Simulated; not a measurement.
Species: the rhenium ion Re3+. Configuration: [Xe] 4f14 5d4 (the NIST ground configuration). Calculated with a radial shooting solver on a logarithmic mesh with Libxc functionals: scalar-relativistic Kohn-Sham, SCAN, spin-polarised, spherical densities, finite nucleus; open shells are filled with parallel spins first (spin-orbit coupling, left out, can overturn this in heavy ions); meta-GGA in the generalised Kohn-Sham scheme; Fermi nuclear charge, rms radius 5.3698 fm.

X-ray form factor f0, the Fourier transform of the density (f0(0) = 72):

| sin(theta)/lambda (1/angstrom) | f0 (electrons) |
|---|---|
| 0.05 | 71.342 |
| 0.1 | 69.485 |
| 0.15 | 66.722 |
| 0.2 | 63.418 |
| 0.25 | 59.895 |
| 0.3 | 56.386 |
| 0.4 | 49.892 |
| 0.5 | 44.322 |
| 0.6 | 39.590 |
| 0.8 | 31.962 |
| 1 | 26.138 |
| 1.25 | 20.981 |
| 1.5 | 17.703 |
| 2 | 13.991 |

Timing: the run behind this took 0.27 s on one thread (processor not recorded).
